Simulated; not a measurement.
A set of 12 reactions (atomization), with CCSD(T)/CBS values in kJ/mol:

| reaction | ΔE |
| --- | --- |
| `OB(O)O[SiH3]` → B• + 5 H• + 3 O• + Si• | 4045.1 |
| `BO[SiH2][GeH3]` → B• + Ge• + 7 H• + O• + Si• | 3567.9 |
| `ClCI` → C• + Cl• + 2 H• + I• | 1464.1 |
| `S=C1CS1` → 2 C• + 2 H• + 2 S• | 2256.1 |
| `C=CNC(=C)S` → 4 C• + 7 H• + N• + S• | 5167.2 |
| `OC(O)=[Se]` → C• + 2 H• + 2 O• + Se• | 2266.9 |
| `[SiH3][SiH2]SCS` → C• + 8 H• + 2 S• + 2 Si• | 4051.8 |
| `C[S][Au]` → Au• + C• + 3 H• + S• | 1854.2 |
| `C[CH](C)[GaH2]` → 3 C• + Ga• + 9 H• | 4548.4 |
| `CB[SiH3]` → B• + C• + 7 H• + Si• | 3322.3 |
| `NB(N)CO` → B• + C• + 7 H• + 2 N• + O• | 4617.9 |
| `[CH3][In]([F])[Cl]` → C• + Cl• + F• + 3 H• + In• | 2291.6 |

Gas-phase electronic energies from the program, PBE0-D4/def2-TZVP geometries. CCSD(T)/CBS is the MP2 limit (def2-TZVPP, def2-QZVPP) plus CCSD(T) − MP2 in def2-TZVPP, frozen cores. This one scheme is used for every species, atoms too. Functionals use def2-TZVPP. B3LYP here is the variant with VWN-RPA as its local correlation; programs differ in this. No spin–orbit coupling; open shells (•) take unrestricted orbitals. Spin–orbit coupling would lower the free atoms: a little for B, C, Cl, F, O, S, Si; clearly for Ga, Ge, Se; strongly for I, In. def2 core potentials past Kr. Bonds to Au, Ga, Ge, I, In, Se are less sure, by a few kJ/mol each and by 10 to 20 or more in all where they break to atoms, as the def2 sets lack core-valence functions. Scalar relativity is left out up to krypton. One conformer a species, not always the lowest.

Task: Give the mean, mean absolute and largest difference (level minus CCSD(T)/CBS, kJ/mol) for: PBE-D4, r2SCAN-D4, PBE0-D4, B3LYP-D4, ωB97M-V, PBE, PBE0, HF/def2-TZVPP, SCS-MP2/def2-TZVPP, CCSD(T)/def2-TZVPP, HF/def2-QZVPP, MP2/def2-QZVPP, SCS-MP2/def2-QZVPP, HF/CBS(def2). (An estimate is asked.)

Result: the program gave:
```json
{"level": "PBE-D4", "mean": "61.7", "mean absolute": "65.9", "largest": "201.6"}
{"level": "r2SCAN-D4", "mean": "11.7", "mean absolute": "13.5", "largest": "48.9"}
{"level": "PBE0-D4", "mean": "1.2", "mean absolute": "26.8", "largest": "78.4"}
{"level": "B3LYP-D4", "mean": "-6.3", "mean absolute": "22.3", "largest": "-45.8"}
{"level": "ωB97M-V", "mean": "6.1", "mean absolute": "16.5", "largest": "39.3"}
{"level": "PBE", "mean": "42.5", "mean absolute": "54.0", "largest": "171.6"}
{"level": "PBE0", "mean": "-15.1", "mean absolute": "32.1", "largest": "-68.5"}
{"level": "HF/def2-TZVPP", "mean": "-919.0", "mean absolute": "919.0", "largest": "-1506.9"}
{"level": "SCS-MP2/def2-TZVPP", "mean": "-54.8", "mean absolute": "54.8", "largest": "-97.5"}
{"level": "CCSD(T)/def2-TZVPP", "mean": "-89.8", "mean absolute": "89.8", "largest": "-141.9"}
{"level": "HF/def2-QZVPP", "mean": "-914.5", "mean absolute": "914.5", "largest": "-1501.1"}
{"level": "MP2/def2-QZVPP", "mean": "13.4", "mean absolute": "33.5", "largest": "60.1"}
{"level": "SCS-MP2/def2-QZVPP", "mean": "4.6", "mean absolute": "13.8", "largest": "35.5"}
{"level": "HF/CBS(def2)", "mean": "-913.8", "mean absolute": "913.8", "largest": "-1500.2"}
```

The largest T1 diagnostic in the set is 0.025, for `C[S][Au]` (customary mark 0.02).

CCSD(T)/CBS is a level of theory with its own doubt, and the functionals carry their triple-zeta basis error, so these figures describe this set and don't rank the functionals.

Wall-clock times of runs on species here (5 to 13 atoms): PBE-D4/def2-TZVPP single point (12 runs), 1.1 to 3 s each; B3LYP-D4/def2-TZVPP single point (12 runs), 1.6 to 6.5 s each; B97M-V/def2-TZVPP single point (11 runs), 4.2 to 11 s each; wB97M-V/def2-TZVPP single point (12 runs), 4.7 to 14 s each; PBE0-D4/def2-TZVP relaxation (12 runs), 8 s to 1.8 min each; PBE0-D4/def2-TZVP vibrational analysis (11 runs), 19 s to 3.2 min each. They ran on 2 to 4 threads of various Arm Neoverse and Intel Xeon processors (where recorded). Some hosts were shared with other jobs. The program was a development build.
